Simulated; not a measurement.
## Which is lower?

Two relaxed structures of CH4BNS, singlet (PBE0-D4/def2-TZVP; forces vanish, vibrations not checked).

A:

```xyz
8
angstrom
N -0.6642 1.2203 -0.3147
B -0.2192 -0.0473 -0.0965
C 0.2007 -1.3584 0.1094
S -0.7549 -2.5867 -0.7312
H -1.4233 1.6308 0.2038
H -0.2891 1.8166 -1.0338
H 0.0934 -2.8964 -1.7333
H 0.9757 -1.6856 0.7911
```

B:

N1  (-0.760, 1.056, -0.596)
B2  (-0.039, 0.139, 0.175)
C3  (0.645, -0.979, 0.648)
S4  (0.740, 0.225, 1.954)
H5  (-1.172, 0.792, -1.474)
H6  (-1.109, 1.918, -0.219)
H7  (1.915, 0.914, 1.774)
H8  (1.068, -1.963, 0.694)
(Å)

Basis: def2-TZVPP; cores frozen in the correlated methods. B3LYP uses VWN-RPA correlation.

Question: Which structure is lower at CCSD(T), and by how much? (Judge from chemistry; the value comes from the calculation.)

Answer: The calculation gives: A, by 0.390 eV (electronic energy, against the other). By their contacts, A is CH₄BNS ([NH2][B][CH][SH]) and B is CH₄BNS ([NH2][B]1[CH][SH]1).

All methods give the same order:

```json
{"method": "PBE-D4", "E(B) − E(A) (eV)": "0.243"}
{"method": "r2SCAN-D4", "E(B) − E(A) (eV)": "0.258"}
{"method": "PBE0-D4", "E(B) − E(A) (eV)": "0.264"}
{"method": "B3LYP-D4", "E(B) − E(A) (eV)": "0.432"}
{"method": "wB97M-V", "E(B) − E(A) (eV)": "0.360"}
{"method": "HF", "E(B) − E(A) (eV)": "0.641"}
{"method": "MP2", "E(B) − E(A) (eV)": "0.278"}
{"method": "CCSD", "E(B) − E(A) (eV)": "0.441"}
{"method": "CCSD(T)", "E(B) − E(A) (eV)": "0.390"}
```

T1 diagnostic: at most 0.013.

Labels in which every atom is bracketed show which atoms are joined, not bond orders.

For scale, one of the runs: CCSD(T)/def2-TZVPP, 191 basis functions, launched by `dft run in.yaml --threads 2 --pin off --events-out ev --progress --plain --max-ram 4352MiB`. Time: 47 s of wall clock on 2 CPU threads of an Arm Neoverse V2; the host was shared. Peak host memory: 2.1 GiB.
